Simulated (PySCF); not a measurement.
These are B3LYP-D3(BJ)/def2-TZVP // PBE-D3(BJ)/def2-SVP run with PySCF values and carry that method's errors. All species are isolated molecules in the gas phase. B3LYP has the VWN-RPA correlation part, as in Gaussian. 

Reference species: [W(Cl)(CH3)5] (neutral, multiplicity 1).

```
Quantity                                  Value
-------------------------------------  --------
HOMO                                   -7.33 eV
LUMO                                   -2.99 eV
charge on the central atom (Mulliken)    1.05 e
HOMO–LUMO gap                           4.34 eV
```

After one change: the HOMO falls by 1.60 eV; the LUMO drops by 2.48 eV; the charge on the central atom (Mulliken) increases by 0.04 e; the HOMO–LUMO gap falls by 0.88 eV.

### Question
Which change was made? The new species is one of these.
(A) [W(Cl)4(CH3)2]
(B) [W(Cl)3(CH3)3]
(C) [W(CH3)6]
(D) [W(Cl)6]

### Answer
D, [W(Cl)6]
